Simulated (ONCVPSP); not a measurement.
cerium: ONCV pseudisation with BLYP, fully relativistic reference atom.

```json
{"Element": "cerium", "Generator": "ONCVPSP 4.0.1", "Type": "optimised norm-conserving Vanderbilt (ONCV)", "Functional": "BLYP", "Relativity": "fully relativistic", "Frozen core": "[Kr] 4d10", "Valence charge": "12", "Reference configuration": "4f1 5s2 5p6 5d1 (charge +2)", "Partial waves": "5s: rc 2.60 bohr, ncon 4, nbas 8, qcut 5.3 1/bohr, 1 projector; 5p: rc 2.40 bohr, ncon 4, nbas 8, qcut 7 1/bohr, 2 projectors, debl 3.7 Ha; 5d: rc 2.55 bohr, ncon 4, nbas 9, qcut 4 1/bohr, 1 projector; 4f: rc 1.55 bohr, ncon 4, nbas 9, qcut 11.1 1/bohr, 2 projectors, debl 3.9 Ha", "Local potential": "polynomial inside 1.10 bohr (lpopt 1, dvloc0 -1 Ha)", "Core correction": "Teter function fitted to the true core (icmod 2), fcfact 0.2"}
```

Open shells are filled in proportion to 2j + 1.

Problem. Does the generator finish with these settings?

Solution. Yes, a potential is produced and its reference levels are reproduced.

Problem. Estimate the cutoffs (Ha) at which the residual kinetic energy of the hardest occupied pseudo-wave falls to 1 and 0.1 mHa per electron.

Solution. 51 Ha and 57 Ha.

Problem. What does a ghost test show?

Solution. Ghosts flagged at negative energy: s at -131.9 eV; GHOST(+) flagged for p3/2 at 104.7 eV, p1/2 at 116.4 eV. A true bound ghost makes a file unfit for plane-wave use.

Problem. Which valence shell sets the plane-wave cutoff?

Solution. 4f: 51 Ha for 1 mHa per electron, against 13 Ha for 5p.

Its largest configuration-test error is +3.0 meV (4f1 5s2 5p6 5d1 6p1). 2 of 4 tests not solved or not reliable.

Run time: the ONCVPSP run behind this took 7.5 s (wall time) on one thread (processor not recorded).
